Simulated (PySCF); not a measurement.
PySCF 2.14.0 with density-fitted response routines calculation with geometry from GFN2-xTB and GIAO PBE0/pcSseg-1 shieldings; single conformer, no relativistic terms, gas phase, one averaged value for each set of equivalent atoms.

References, each an isolated molecule treated in the same way: TMS for 1H and 13C. Shifts are as computed. Against solution values, carbons near 30 ppm lie about +3 ppm off and those near 130 ppm about +5 ppm; carbons on Cl a further +6 ppm. Of 1211 compounds with measured shifts, 218 miss one by over three times the rms of a fit or turn the order of signals round; such compounds aren't used in these exercises. Carbons bonded to Cl come out too deshielded. OH and NH positions are gas-phase values without hydrogen bonding to other molecules.

Question: Order these molecules by the shift of their most shielded carbon, lowest δ first.
A. CC1(C)C[C@]1(F)C(=O)Cl
B. C=Cc1cn[nH]c1C1CC1
C. C=CCn1nccc1C=C
D. N#Cc1ccc(/C=C/Cl)cc1
E. C#Cc1cncpc1C=O

Answer: B (7.6 ppm, three-membered-ring carbon), A (19.6 ppm, methyl carbon), C (58.1 ppm, allylic sp3 CH2 bonded to N), E (83.5 ppm, alkyne carbon), D (116.6 ppm, substituted aromatic carbon).

Question: Order these molecules by the shift of their most deshielded carbon-bound hydrogen, lowest δ first.
A. N#Cc1ccc(/C=C/Cl)cc1
B. C=CCn1nccc1C=C
C. C#Cc1cncpc1C=O
D. CC1(C)C[C@]1(F)C(=O)Cl

Answer: D (1.52 ppm, hydrogen on a methyl carbon), B (7.48 ppm, hydrogen on an aromatic CH next to a ring nitrogen), A (7.91 ppm, hydrogen on an aromatic CH), C (11.01 ppm, hydrogen on an aldehyde carbonyl carbon).

Question: How many 13C and 1H signals does each give (equivalence by symmetry and fast rotation, but not about amide C–N or C=N bonds)? `C=CCn1nccc1C=C`, `C#Cc1cncpc1C=O`, `N#Cc1ccc(/C=C/Cl)cc1`, `CC1(C)C[C@]1(F)C(=O)Cl`, `C=Cc1cn[nH]c1C1CC1`

Answer: C=CCn1nccc1C=C: 8 C, 9 H; C#Cc1cncpc1C=O: 7 C, 4 H; N#Cc1ccc(/C=C/Cl)cc1: 7 C, 4 H; CC1(C)C[C@]1(F)C(=O)Cl: 6 C, 4 H; C=Cc1cn[nH]c1C1CC1: 7 C, 8 H.

Cost: 5 timed runs behind this (PBE0/pcSseg-1 NMR shielding; inputs of 14 to 20 atoms) took 38 s to 2.1 min of wall time each (median 54 s), on one thread of Arm Neoverse V1 (where recorded). Some hosts were shared with other jobs, which can slow a run.
